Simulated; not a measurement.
A set of 12 reactions (substitution), with CCSD(T)/CBS values in kJ/mol:

```json
{"reaction": "`BCBCl` + HI → `BCI` + `BCl`", "ΔE": "38.4"}
{"reaction": "`FBOC(F)(F)F` + `FC(F)(F)S` → `FC(F)(F)SC(F)(F)F` + `OBF`", "ΔE": "26.4"}
{"reaction": "`CC(C)[O][SnH2][F]` + `CCS` → `CCSC(C)C` + `[OH][SnH2][F]`", "ΔE": "-27.8"}
{"reaction": "`[CH3][Sb]([CH3])[SH]` + `C[S][Ge][OH]` → `C[O][Ge][S]C` + `[CH3][SbH][SH]`", "ΔE": "95.8"}
{"reaction": "`C=C1C=C1S` + HCl → `C=C1C=C1Cl` + H₂S", "ΔE": "40.2"}
{"reaction": "`COCCCl` + `[SiH3][TeH]` → `[SiH3][Te]CCl` + `COC`", "ΔE": "17.2"}
{"reaction": "`CCOCCCl` + H–F → `CCOCCF` + HCl", "ΔE": "25.8"}
{"reaction": "`COCCCl` + `COCCO` → `COCCOCCOC` + HCl", "ΔE": "29.6"}
{"reaction": "`c1cc[c]([SnH2][c]2ccccc2)cc1` + CH₃OH → `COc1ccccc1` + `[SnH3][c]1ccccc1`", "ΔE": "43.2"}
{"reaction": "`CC(C)(C)OC=O` + `C#CS` → `C#CSC=O` + `CC(C)(C)O`", "ΔE": "33.3"}
{"reaction": "`BCBCl` + H₂S → `SCBCl` + BH₃", "ΔE": "83.4"}
{"reaction": "`C/C=N/CF` + `C=CCO` → `C=CCOCF` + `CC=N`", "ΔE": "2.2"}
```

Gas-phase electronic energies from the program, PBE0-D4/def2-TZVP geometries. CBS: MP2 limit from def2 TZ/QZ plus the TZ coupled-cluster correction, frozen cores. This one scheme is used for every species. Functionals use def2-TZVPP. B3LYP here is the variant with VWN-RPA as its local correlation; programs differ in this. Elements past krypton have def2 core potentials. For Ge, I, Sb, Sn, Te outer-core shells are correlated without core-valence functions, which leaves a few kJ/mol of doubt a bond. Scalar relativity is left out up to krypton. Each species was taken in one conformer, which may not be the lowest. Close contacts that the SMILES don't draw, and that count in the energies: I···B 2.50 Å in `BCI`.

Question: Give the mean, mean absolute and largest difference (level minus CCSD(T)/CBS, kJ/mol) for: r2SCAN-D4, PBE0-D4, B3LYP-D4, ωB97M-V, B2PLYP, PBE, r2SCAN, MP2/def2-TZVPP, SCS-MP2/def2-TZVPP, CCSD/def2-TZVPP, HF/def2-QZVPP, MP2/def2-QZVPP, SCS-MP2/def2-QZVPP, HF/CBS(def2). (Best estimate.)

Answer: The calculation gave: 
| level | mean | mean absolute | largest |
| --- | --- | --- | --- |
| r2SCAN-D4 | -2.2 | 6.7 | -25.8 |
| PBE0-D4 | -1.4 | 5.0 | -20.0 |
| B3LYP-D4 | -3.2 | 5.6 | -18.2 |
| ωB97M-V | -1.2 | 6.0 | -18.2 |
| B2PLYP | -1.9 | 4.9 | -16.3 |
| PBE | -4.3 | 8.3 | -29.3 |
| r2SCAN | -2.3 | 7.1 | -28.5 |
| MP2/def2-TZVPP | 0.8 | 2.5 | -7.0 |
| SCS-MP2/def2-TZVPP | -0.7 | 2.0 | 5.4 |
| CCSD/def2-TZVPP | 0.4 | 6.5 | 11.6 |
| HF/def2-QZVPP | 1.3 | 16.1 | 33.1 |
| MP2/def2-QZVPP | 1.1 | 4.8 | 9.9 |
| SCS-MP2/def2-QZVPP | -0.3 | 1.9 | -4.7 |
| HF/CBS(def2) | 1.3 | 16.0 | 33.1 |

The largest T1 diagnostic in the set is 0.017, for `C#CSC=O` (customary mark 0.02).

CCSD(T)/CBS is a level of theory with its own doubt, and the functionals carry their triple-zeta basis error, so these figures describe this set and don't rank the functionals.

Wall times of runs on species here (2 to 25 atoms): PBE0-D4/def2-TZVPP single point (43 runs), 0.15 to 28 s each on 2 to 11 threads, plus one NVIDIA H100 GPU for 9 of the runs; B97M-V/def2-TZVPP single point (37 runs), 0.45 to 21 s each on 2 to 11 threads, plus one NVIDIA H100 GPU for 8 of the runs; MP2/def2-QZVPP single point (33 runs), 4.8 to 50 s each on 2 to 11 threads, plus one NVIDIA H100 GPU for 10 of the runs; PBE0-D4/def2-TZVP vibrational analysis (32 runs), 1.2 s to 4.5 min each on 2 to 8 threads, plus one NVIDIA H100 GPU for 4 of the runs. They ran on various AMD EPYC, Arm Neoverse and Intel Xeon processors (where recorded). Some hosts and some GPUs were shared, so the times are rough. The program was a development build.
